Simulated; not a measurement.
Results of a calculation; reference values are marked as such.
Si+, 13 electrons, occupied as [He] 2s2 2p5 3s2 3p2 (not the ground configuration).

Code: a radial shooting solver on a logarithmic mesh with Libxc functionals. Model: scalar-relativistic Kohn-Sham, PBEsol, spin-polarised, spherical densities, finite nucleus; open shells are filled with parallel spins first; Fermi nuclear charge, rms radius 3.1224 fm.

Energy parts (eV):
| part | energy |
|---|---|
| total | -7764.401 |
| kinetic | 7783.339 |
| electron-nucleus | -18272.907 |
| Hartree | 3245.870 |
| exchange-correlation | -520.702 |

Orbitals (lengths in bohr, moments of r in powers of bohr; <r^-3> diverges for s and p1/2; r(max) is where P^2 peaks):
orbital  occ.  eigenvalue (eV)  <r^-3>   r(max)      <r^4>
1s up       1        -1822.397       -  0.07272  0.0007233
1s down     1        -1820.423       -  0.07268  0.0007202
2s up       1        -169.0334       -   0.4479     0.2408
2s down     1        -165.6250       -   0.4494     0.2451
2p up       3        -126.6713   52.25   0.3778     0.2348
2p down     2        -122.7932   51.55   0.3801     0.2423
3s up       1         -23.1202       -    1.614      26.76
3s down     1         -20.7021       -    1.620      28.97
3p up       2         -14.8450   4.213    1.797      50.27
3p down     0         -12.5712   4.041    1.820      60.08
3d up       0          -4.6503  0.1493    2.496      384.1

The highest occupied level is 3p up at -14.845 eV. The density falls to 0.001 e/bohr^3 at r = 3.87 bohr. The spin density at the nucleus is -0.273 e/bohr^3 (1s -1.259, 2s 0.899, 3s 0.087). Spin moment in Bohr magnetons: 3.

Cost: the calculation behind this took 0.14 s of wall time on one thread (processor not recorded).
